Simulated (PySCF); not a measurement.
OTe, triplet, at a GFN2-xTB geometry (all electrons, no relativity).

Input for PySCF:
```python
from pyscf import gto, scf, dft

mol = gto.M(
    atom='''
O    -0.00000000   -0.00000000   -1.56412833
Te    0.00000000    0.00000000    0.24063513
''',
    basis='3-21g',
    spin=2,
    verbose=4,
)

mf = dft.UKS(mol)
mf.xc = 'pbe'
mf.kernel()
```

Task: What does this run give for the total energy, nuclear repulsion energy, <S^2>, Mulliken (on the basis functions themselves) charges in atom order?

Result: 
* **total energy**: -6659.439227 Ha
* **nuclear repulsion energy**: 121.9759 Eh
* **<S^2>**: 2.001
* **Mulliken (on the basis functions themselves) charges in atom order**: O1 -0.45, Te2 0.45

These values belong to the state on which the SCF converged, which isn't shown to be the lowest.
